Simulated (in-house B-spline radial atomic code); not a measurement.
## Fm+: [Kr] 4d10 4f14 5s1 5p6 5d10 5f12 6s2 6p6 7s2 (with a hole in an inner shell)

Computed with an all-electron radial atomic-structure program (B-spline basis): Dirac-Hartree-Fock, average of configuration, Fermi nucleus of rms radius 5.88517 fm.

Screening seen three ways: the hydrogenic charge with the same mean radius, Z_r = [3n² - l(l+1)]/(2<r>), the one with the same energy, Z_e = n√(-2ε), and Slater's rules. Values are occupation-weighted means over j. An effective charge above Z reflects the relativistic contraction of the inner shells.

```
shell  electrons   ε (eV)  <r> (bohr)     Z_r     Z_e  Slater
   1s          2  -143060     0.01201  124.95  102.54   99.70
   2s          2   -27829     0.04946  121.30   90.45   95.85
   2p          6   -22994     0.04713  106.09   82.22   95.85
   3s          2    -7316      0.1293  104.40   69.57   88.75
   3p          6  -5961.9      0.1344   93.02   62.80   88.75
   3d         10  -4678.9      0.1247   84.17   55.63   78.85
   4s          2    -2015      0.2792   85.95   48.68   72.25
   4p          6  -1561.7      0.3009   76.43   42.86   72.25
   4d         10    -1080      0.3138   66.92   35.64   60.85
   4f         14  -628.84      0.3042   59.16   27.19   49.45
   5s          1  -495.18      0.5724   65.52   30.16   42.70
   5p          6  -340.27      0.6398   57.04   25.00   42.70
   5d         10  -174.62      0.7438   46.39   17.91   29.85
   6s          2  -84.768       1.252   43.13   14.98   12.90
   6p          6  -45.137       1.552   34.15   10.93   12.90
   5f         12  -27.721       1.033   30.50    7.14   19.15
   7s          2  -12.778       3.455   21.27    6.78    3.85
```

The least bound orbital is 7s1/2 at -12.78 eV, and it is also the most diffuse (<r> = 3.455 bohr). The part-filled 5s shell lies below the filled 7s shell in orbital energy.

Spin-orbit splittings of the orbital energies (j = l + 1/2 above j = l - 1/2 when positive): 2p 5853 eV, 3p 1390 eV, 3d 265.3 eV, 4p 381.9 eV, 4d 68.25 eV, 4f 18.74 eV, 5p 98.29 eV, 5d 15.16 eV, 6p 17.45 eV, 5f 2.322 eV.

For the 1s electron the small component carries 15.5 % of the norm, the zero-frequency Breit interaction raises the level by 687.3 eV, self-energy by 496.5 eV, and vacuum polarisation lowers it by 141.1 eV.

The calculation behind this took 2.3 s of wall time on one thread (processor not recorded).
